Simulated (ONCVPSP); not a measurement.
**What the settings do to the ONCV potential of curium**

Base potential:

| Quantity | Value |
| --- | --- |
| Element | curium (Cm) |
| Generator | ONCVPSP 4.0.1 |
| Type | optimised norm-conserving Vanderbilt (ONCV) |
| Functional | LDA (Perdew-Zunger) |
| Relativity | scalar-relativistic |
| Frozen core | [Xe] 4f14 5d10 |
| Valence charge | 18 |
| Reference configuration | 5f7 6s2 6p6 6d1.5 7s1.5 |
| Partial waves | 6s+7s: rc 2.45 bohr, ncon 4, nbas 9, qcut 4 1/bohr, 3 projectors, debl 1.3 Ha; 6p: rc 1.95 bohr, ncon 5, nbas 8, qcut 3.7 1/bohr, 3 projectors, debl 3.6 Ha; 6d: rc 2.65 bohr, ncon 4, nbas 7, qcut 3.6 1/bohr, 2 projectors, debl 1.3 Ha; 5f: rc 1.30 bohr, ncon 3, nbas 8, qcut 11.5 1/bohr, local |
| Local potential | the f channel |
| Core correction | polynomial model core, fcfact 0.75 |

Cutoffs, loose and tight: the cutoffs (Ha) at which the residual kinetic energy of the hardest occupied pseudo-wave falls to 1 and 0.1 mHa per electron. They do not see the model core or the augmentation charge, which bear on the density cutoff. Test errors are all-electron minus pseudo excitation energies from the reference, over the configurations 5f7 6s2 6p6 6d1 7s2; 5f7 6s2 6p6 6d1 7s1; 5f7 6s2 6p6 6d1 7s0; 5f7 6s2 6p6 6d2 7s0. A dash means not determined; rows that change the core or the reference have their own tests.

A true bound ghost makes a file unfit for plane-wave use even where its test errors are small: the radial tests pick states by their node count and pass the ghost by.

| change | outcome | cutoff, loose | cutoff, tight | bound ghosts | GHOST(+) flags above zero | largest test error (meV) |
| --- | --- | --- | --- | --- | --- | --- |
| base | generated | 55 Ha | 61 Ha | s | p, d | -15 |
| d: nbas 8 | generated | 55 Ha | 61 Ha | s | p, d | -15 |
| functional PBE | generated | 55 Ha | 61 Ha | s | p, d | -17 |
| p: debl 2.45 | generated | 55 Ha | 61 Ha | s | p, d | -15 |
| reference 5f7 6s2 6p6 6d1 7s2 | generated | 55 Ha | 61 Ha | s | p, d | -72 over the solved tests; 1 of 4 tests not solved or not reliable |
| s: rc 3.3 | generated | 55 Ha | 61 Ha | s | p, d | -17 |
| core correction polynomial model core, fcfact 0.56 | generated | 55 Ha | 61 Ha | s | p, d | -15 |
| d: rc 2.06 | generated | 55 Ha | 61 Ha | s | p, d | -15 |
| f: nproj 1; local potential polynomial inside 1.25 bohr (lpopt 5, dvloc0 -1 Ha) | generated | 55 Ha | 61 Ha | s | p, d | -14 |

What comes out with this change to the base: f: qcut 13.3?

outcome: generated; cutoff, loose: 63 Ha; cutoff, tight: 72 Ha; bound ghosts: s; GHOST(+) flags above zero: p, d; largest test error (meV): -15.

Cost: 10 timed runs behind this took 5.9 to 6.9 s of wall time each (median 6.3 s), on one thread (processor not recorded).
